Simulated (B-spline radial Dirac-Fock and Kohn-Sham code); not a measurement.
## Auger decay of the 1s hole in Pa²⁺

System: protactinium as Pa²⁺, 1s2 2s2 2p6 3s2 3p6 3d10 4s2 4p6 4d10 4f14 5s2 5p6 5d10 5f2 6s2 6p6 6d1, inside a Watson sphere of charge -2 and radius 1.8 Å (a model of the Madelung potential; inside it an electron's potential energy is raised by 16.0 eV).

Model: independent-particle rates on relativistic LDA orbitals of the hole state (multipoles up to L = 3, Coulomb Auger matrix elements, transition energies from Dirac-Fock). Program: an atomic code on a B-spline grid. Kinetic energies are configuration averages from the vacuum level; the two-hole energies are estimated from single-hole states. The rates lack the Breit term, which in heavy atoms raises K-L1L1 and K-L1L2.

```
transition  kinetic energy (eV)  width (meV)  share (%)
    K-L1L1              70056.4          197        9.8
    K-L1L2              70862.1          311       15.4
    K-L1L3              74480.9          176        8.7
    K-L2L3              75218.6          388       19.2
    K-L3L3              78830.8          126        6.3
    K-L1M1              85988.8         80.7        4.0
    K-L1M2              86332.0         72.5        3.6
    K-L2M3              87973.3         80.3        4.0
    K-L3M2              90714.1         69.4        3.4
    K-L3M3              91565.5         52.7        2.6
```

The listed channels hold 77 % of the non-radiative rate. Summed by principal shells, of 2.02 eV in all: KLL 60.4 %, KLM 26.2 %, KLN 6.8 %, KMM 2.7 %, KLO 1.6 %, KMN 1.4 %.

Values without a named source are computed, but for edge energies of neutral atoms, which are taken from tables.
